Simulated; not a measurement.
Someone proposes this structure and relaxes it. GeH4, start shape: square planar.

```xyz
5

Ge     0.0000     0.0000     0.0000
H      1.4725     0.0000     0.0000
H      0.0000     1.4725     0.0000
H     -1.4725     0.0000     0.0000
H      0.0000    -1.4725     0.0000
```
Charge 0, spin multiplicity 1.

### Question
Does this structure survive relaxation with r2SCAN/def2-TZVP, restricted, and what comes out?

### Answer
After 4 energy evaluations the energy has fallen by 17.8 kcal/mol and the intended bonds are there, in a shape that is square planar. The end point (D4h): first-order saddle, 3448i cm⁻¹. The lowest imaginary mode moves mainly H2, H3, H4, H5. The symmetry of the start probably held the run here.
Displaced along the imaginary mode, the structure relaxes by a further 98.8 kcal/mol and now the bonds are those of the previous point, in a shape that is tetrahedral (now against before: Ge–H 1.53 against 1.62 Å; sorted bond angles differing by up to 71°). The end point (Td): minimum.

Final distances Ge1–H2 1.530 Å, Ge1–H3 1.530 Å, Ge1–H4 1.530 Å, Ge1–H5 1.530 Å; angles at Ge1 109, 109, 109, 109, 109, 109°.

At the first point: An imaginary wavenumber of thousands of cm⁻¹ is too large for a motion of nuclei on one smooth surface; it usually comes from a determinant near an instability or a crossing of states. Bonds are judged by distance (1.2 times the sum of covalent radii, 1.32 for bridging hydrogen, 1.5 where pieces are held stiffly; atoms across a flat four-ring of two O, N, S or halogen bridges, and doubly bridged s-block atoms, are not joined).
